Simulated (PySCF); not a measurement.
## Finite-field polarisability of I²⁺ (iodine, charge +2)

[Kr] 4d10 5s2 5p3, high-spin 4S determinant. Calculation: PySCF 2.14, in aug-cc-pVTZ-DK3; the spin-free X2C one-electron Hamiltonian (Gaussian nucleus). Frozen: [Kr] 4d10. Energy changes in a uniform field (μhartree):

```
axis  F (au)        HF       MP2      CCSD   CCSD(T)
   x  0.0038  -101.110  -100.019  -100.089  -100.057
   x  0.0076  -404.488  -400.126  -400.410  -400.280
```

Task: Derive α along x at CCSD(T) from the two fields.

Result: With ΔE = −αF²/2 − γF⁴/24, α = −(16 ΔE(F) − ΔE(2F))/(6F²) = 13.86 bohr³.

Task: And the mean polarisability at each level?

Result: HF 14.00, MP2 13.85, CCSD 13.86, CCSD(T) 13.86 bohr³.
